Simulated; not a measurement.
The numbers below are computed, except where a source is named.
Sc16+, 5 electrons, occupied as [He] 2s2 2p1 (the NIST ground configuration).

Level of theory: scalar-relativistic Kohn-Sham, BLYP, spin-unpolarised, spherical densities, point nucleus (a radial shooting solver on a logarithmic mesh with Libxc functionals).

Energy parts (eV):
part                      energy
total                 -15302.175
kinetic                15459.146
electron-nucleus      -32008.534
Hartree                 1771.056
exchange-correlation    -523.844

Orbitals (lengths in bohr, moments of r in powers of bohr):
| orbital | occ. | eigenvalue (eV) | <1/r> |
|---|---|---|---|
| 1s | 2 | -5212.861 | 20.85 |
| 2s | 2 | -1101.816 | 4.799 |
| 2p | 1 | -1046.301 | 4.712 |

The highest occupied level is 2p at -1046.3 eV. Summed over all electrons, <r^2> = 0.3266 bohr^2, which gives a Langevin (diamagnetic) susceptibility term of -0.259 x 10^-6 cm^3/mol. For comparison, the ionisation energy in NIST's Atomic Spectra Database is 1093.5 eV (semi-empirical). In exact Kohn-Sham theory the highest level is minus the ionisation energy, but local and semilocal functionals leave it too shallow, through self-interaction and a potential that decays too fast; potentials with the right tail come closer. The density falls to 0.001 e/bohr^3 at r = 0.93 bohr.

Beside tabulated values, note that spin-unpolarised runs miss the spin-polarisation part of the exchange energy of open shells.

The calculation behind this took 0.03 s (wall time) on one thread (processor not recorded).
